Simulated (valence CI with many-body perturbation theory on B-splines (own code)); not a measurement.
Level structure of Lr⁵³⁺

Calculated by configuration interaction combined with many-body perturbation theory (CI+MBPT): four valence electrons over a frozen Dirac-Fock core [Kr] 4d10, radial functions for each j: 8 s, 8 p, 9 d, 9 f, 6 g, 3 h, 2 i, with the one-electron correlation potential Σ1, the two-electron term Σ2, the three-electron term Σ3, Breit, model QED; selected CI, second order for the rest, scaled by the run's own slope (own B-spline code, finite nucleus).

The last digits are not significant, and no measured levels were compared; by estimate large intervals hold to a few tenths of a per cent, small ones and those within an open d or f shell to about a per cent. Core correlation moves these levels by up to 13000 cm⁻¹, and in measured spectra 5 to 20 % of such shifts remained as error; rates that hang on mixing are uncertain with them. Only levels of the ground parity were solved; by the run's estimate the other parity begins above the list, which can be wrong where configurations are misplaced.

Levels 46 to 63 of 63, with energies above the lowest level, (4f5/2^4) J=4. "Leading %" is the weight of the configuration and term that name the level; weights of strongly mixed levels are sums over their largest components and can fall short. In the jj column 3d3/2^4 stands for four electrons in 3d with j = 3/2.

| No. | Configuration | Term | J | E (eV) | Leading % | g | Leading jj |
| --- | --- | --- | --- | --- | --- | --- | --- |
| 46 | 4f4 | 3H | 5 | 68.797 | 35 | 1.100 | 4f5/2^2 4f7/2^2 (88 %) |
| 47 | 4f4 | 5D | 2 | 68.936 | 48 | 1.220 | 4f5/2^2 4f7/2^2 (93 %) |
| 48 | 4f4 | 3G | 4 | 69.332 | 52 | 0.996 | 4f5/2^2 4f7/2^2 (96 %) |
| 49 | 4f4 | 3G | 3 | 69.604 | 48 | 0.940 | 4f5/2^2 4f7/2^2 (91 %) |
| 50 | 4f4 | 5D | 3 | 69.814 | 40 | 1.195 | 4f5/2^2 4f7/2^2 (93 %) |
| 51 | 4f4 | 1L | 8 | 70.566 | 53 | 1.045 | 4f5/2^2 4f7/2^2 (99 %) |
| 52 | 4f4 | 5D | 0 | 71.486 | 57 |  | 4f5/2^2 4f7/2^2 (95 %) |
| 53 | 4f4 | 3K | 7 | 71.986 | 57 | 1.060 | 4f5/2^2 4f7/2^2 (98 %) |
| 54 | 4f4 | 3H | 5 | 74.948 | 43 | 1.020 | 4f5/2^2 4f7/2^2 (90 %) |
| 55 | 4f4 | 3G | 3 | 75.314 | 33 | 1.030 | 4f5/2^2 4f7/2^2 (92 %) |
| 56 | 4f4 | 1I | 6 | 75.497 | 46 | 1.029 | 4f5/2^2 4f7/2^2 (94 %) |
| 57 | 4f4 | 3G | 4 | 76.386 | 32 | 1.039 | 4f5/2^2 4f7/2^2 (92 %) |
| 58 | 4f4 | 3P | 2 | 77.051 | 36 | 1.122 | 4f5/2^2 4f7/2^2 (90 %) |
| 59 | 4f4 | 3P | 1 | 78.455 | 48 | 1.115 | 4f5/2^2 4f7/2^2 (91 %) |
| 60 | 4f4 | 3K | 7 | 78.907 | 47 | 1.061 | 4f5/2 4f7/2^3 (96 %) |
| 61 | 4f4 | 5I | 8 | 80.928 | 46 | 1.089 | 4f5/2 4f7/2^3 (93 %) |
| 62 | 4f4 | 3H | 4 | 81.781 | 32 | 0.998 | 4f5/2^2 4f7/2^2 (72 %) |
| 63 | 4f4 | 3F | 2 | 83.429 | 46 | 1.060 | 4f5/2^2 4f7/2^2 (65 %) |

Where two levels of one J and parity lie close, their mixing, g and order are uncertain.

Timing: the run behind this took 3.7 min on one thread of Intel Xeon at 2.3 GHz. The host was shared with other jobs, which can slow a run.
